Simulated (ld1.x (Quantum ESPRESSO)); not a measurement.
## Pseudopotential generation for P: ultrasoft, PBE, scalar-relativistic.

```
Element                 : P (Z = 15)
Generator               : ld1.x (Quantum ESPRESSO) 7.5
Type                    : ultrasoft
Functional              : PBE
Relativity              : scalar-relativistic
Frozen core             : [Ne]
Valence charge          : 5
Reference configuration : 3s2 3p3
Partial waves           : 3s (bound): rcut 1.35, rcutus 1.45 bohr; 3s channel at -0.2 Ry: rcut 1.35, rcutus 1.45 bohr; 3p (bound): rcut 1.15, rcutus 1.50 bohr; 3p channel at 2.35 Ry: rcut 1.15, rcutus 1.50 bohr; 3d channel at -0.15 Ry: rcut 1.15, rcutus 1.40 bohr
Local potential         : all-electron potential smoothed inside 1.05 bohr (lloc = -1)
Core correction         : Bessel-smoothed model core inside 1.20 bohr
Augmentation charge     : PSQ, radius 0.95 bohr
```

Calculated quality:

```
Cutoffs needed                            : 15 Ry and 25 Ry (the cutoffs (Ry, on a coarse ladder) from which the occupation-weighted sum of valence levels, in a spherical-Bessel basis at the reference potential, stays within 10 and 1 mRy of its value at 400 Ry)
Ghost test                                : ghost state, extra bound levels that the all-electron valence spectrum of the same l lacks: s at -12.0 eV; a true bound ghost makes a file unfit for plane-wave use (spherical-Bessel basis up to 400 Ry, 20 bohr box)
Configuration tests                       : test run stopped at test 3 of 7 (negative rho)
Lowest eigenvalue of the overlap operator : 0.46 (s channel)
Density cutoff estimated by the generator : 512 Ry
```

Generation and tests took about 1.1 s on one core of a shared server CPU.
